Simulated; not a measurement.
Final energies of Si(Me)3(Vi) in kcal/mol relative to the state "singlet", each level at its own relaxed geometry (unnamed code in def2-SVP; open shells unrestricted; singlets unrestricted at PBE, unrestricted at r2SCAN, unrestricted at PBE0). Saddle points were followed down their imaginary modes. Multiplicity 5 is not shown (unconverged, doubtful, dissociated or too high). A few starts can't show that the lowest structure is among them.

The multiplicity alone is fixed; the levels may sit in different spatial states of the open shells.

The structure taken as zero, at PBE0/def2-SVP:

```xyz
18

C      2.0379    -0.5125     1.5096
C      1.6171    -0.0226     0.3373
Si    -0.1775     0.0825    -0.2165
C     -0.6070     1.8873    -0.5559
C     -1.3016    -0.6069     1.1280
C     -0.3854    -0.9112    -1.8058
H      3.0991    -0.5504     1.7829
H      1.3396    -0.9027     2.2594
H      2.3873     0.3478    -0.3557
H     -1.6454     1.9866    -0.9114
H      0.0533     2.3144    -1.3275
H     -0.4993     2.4986     0.3539
H     -1.2008    -0.0406     2.0674
H     -2.3564    -0.5491     0.8151
H     -1.0743    -1.6635     1.3410
H      0.2800    -0.5351    -2.5993
H     -0.1465    -1.9741    -1.6433
H     -1.4203    -0.8485    -2.1792
```
Charge 0, spin multiplicity 1.

| state | ends at PBE0 as | PBE | r2SCAN | PBE0 |
|---|---|---|---|---|
| triplet | bonds of the start, tetrahedral (Cs) | 59.7 | 53.2 | ___ |
| singlet | bonds of the start, tetrahedral (Cs) | 0.0 | 0.0 | 0.0 |

Q: Estimate the withheld PBE0 energies.

A: 
- triplet, PBE0: 57.1
